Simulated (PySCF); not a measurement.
BCl3, charge +1, doublet, at a GFN2-xTB geometry (a state made from the parent by changing its charge; the spin is typed, not shown lowest).

Input for PySCF:
```python
from pyscf import gto, scf, dft

mol = gto.M(
    atom='''
B     0.003363    0.011390    0.007182
Cl    1.663752   -0.235445   -0.408300
Cl   -0.647685   -0.715203    1.434993
Cl   -1.017057    0.947297   -1.028805
''',
    basis='def2-sv(p)',
    charge=1,
    spin=1,
    verbose=4,
)

mf = dft.UKS(mol)
mf.xc = 'mn15'
mf.kernel()
```

Task: What does this run give for the Mulliken (on the basis functions themselves) charges in atom order, nuclear repulsion energy?

Result: 
```json
{
  "Mulliken (on the basis functions themselves) charges in atom order": "B1 0.10, Cl2 0.30, Cl3 0.30, Cl4 0.30",
  "nuclear_repulsion_energy": "231.2144 Eh"
}
```

These values belong to the state on which the SCF converged, which isn't shown to be the lowest.
